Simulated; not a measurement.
# Nudged elastic band run: CH₅AlOSi

Input file:

```yaml
crystal:
  periodic: [false, false, false]
  atoms:
    - { symbol: C, position_ang: [-0.182055, 1.584384, -1.280876] }
    - { symbol: Al, position_ang: [-0.146532, 0.048919, -0.083952] }
    - { symbol: O, position_ang: [1.170604, -0.688491, 0.806886] }
    - { symbol: Si, position_ang: [-0.072902, -1.757622, 1.334873] }
    - { symbol: H, position_ang: [0.53608, 1.435805, -2.105417] }
    - { symbol: H, position_ang: [0.122944, 2.49349, -0.73454] }
    - { symbol: H, position_ang: [-1.178169, 1.760524, -1.715341] }
    - { symbol: H, position_ang: [0.147659, -3.18614, 0.949478] }
    - { symbol: H, position_ang: [-0.309128, -1.73707, 2.81179] }
basis:
  gaussian: { orbitals: def2-SVP }
hamiltonian:
  xc: b3lyp
  dispersion: d4
neb:
  order_check: false
  images: 9
  f_tol: 0.2
  max_iterations: 29
  initial_path: idpp
  final_atoms:
    - { symbol: C, position_ang: [-0.16702413, 1.63383183, -1.21920257] }
    - { symbol: Al, position_ang: [-0.12445766, 0.12165294, 0.0069781] }
    - { symbol: O, position_ang: [0.99727656, -1.21798707, 0.14652097] }
    - { symbol: Si, position_ang: [-0.04538644, -1.67306798, 1.44039255] }
    - { symbol: H, position_ang: [0.74336851, 2.24490716, -1.09397075] }
    - { symbol: H, position_ang: [-1.04262784, 2.28238078, -1.06205638] }
    - { symbol: H, position_ang: [-0.183887, 1.27282144, -2.26181015] }
    - { symbol: H, position_ang: [-0.71183833, -2.99845678, 1.24807881] }
    - { symbol: H, position_ang: [0.62307733, -1.71228332, 2.77797044] }
```

Launched with:

```bash
$ dft run input.yaml --threads 1 --pin off --max-ram 2048MiB --backend cpu --events-out ev --progress --plain --runs-dir out
```

Output, in part (warnings, iteration lines, the closing report on the highest movable image, with atoms numbered from 0):

```
NEB end point (image 0): max|allowed force component| = 5.717e-3 eV/Å (the criterion of neb.relax_end_points is 4.000e-2)
NEB end point (image 10): max|allowed force component| = 6.594e-3 eV/Å (the criterion of neb.relax_end_points is 4.000e-2)
NEB iter   1: max|band force component| = 4.289e-1 eV/Å  barrier→ = 0.0153 eV  barrier← = 0.0153 eV  CI = image 5  Δτ_max = 0.0525 Å  (275 SCF iters)
NEB iter   2: max|band force component| = 1.478e-1 eV/Å  barrier→ = 0.0029 eV  barrier← = 0.0029 eV  CI = image 5  Δτ_max = 0.0000 Å  (460 SCF iters)
Total energy: -17635.31680854 eV, -648.0859390668 hartree
Atom 0 at    -0.157943     1.625084    -1.235914 Å, force     0.053183    -0.093678     0.069687 eV/Å
Atom 1 at    -0.139712     0.086270    -0.031616 Å, force     0.055150    -0.006614    -0.009149 eV/Å
Atom 2 at     1.163842    -0.994228     0.437274 Å, force    -0.146834    -0.031775     0.066778 eV/Å
Atom 3 at    -0.082535    -1.730095     1.383069 Å, force     0.025384     0.143097    -0.118538 eV/Å
Atom 4 at     0.860324     1.804624    -1.619591 Å, force    -0.009787     0.012078    -0.010136 eV/Å
Atom 5 at    -0.501826     2.535499    -0.718442 Å, force    -0.016815     0.004391    -0.005336 eV/Å
Atom 6 at    -0.828325     1.452383    -2.093602 Å, force    -0.016722     0.008814    -0.004184 eV/Å
Atom 7 at    -0.385937    -3.146825     1.001002 Å, force     0.048338     0.034813     0.071374 eV/Å
Atom 8 at     0.160613    -1.678913     2.860719 Å, force     0.008104    -0.071125    -0.060496 eV/Å
Dipole moment:    -0.300189     0.369127    -0.203469 e Å
```

The forces met the threshold. The threshold of 0.2 eV/Å is loose, so the images may lie well off the minimum-energy path. The top lies less than 8 meV above the higher end, about what the thresholds resolve: the motion is nearly free. Another band between the same ends (9 images) ends at a top of the same energy, where a vibrational analysis finds no clearly imaginary modes.

Final band (atoms are numbered from 1 in the order of the input):

```tsv
image	path coordinate (Å)	energy (eV)	dihedral H7–C1–Al2–O3 (°)
0	0.00	0.000	178
1	0.29	0.000	166
2	0.57	0.001	154
3	0.85	0.002	142
4	1.14	0.002	130
5	1.42	0.003	118
6	1.71	0.002	105
7	2.00	0.002	93
8	2.28	0.001	81
9	2.57	0.000	69
10	2.85	0.000	57
```

The run took 3 min on 1 thread of Intel(R) Xeon(R) Processor @ 2.50GHz (Skylake/Cascade Lake), on a shared host, peak memory 0.18 GiB.
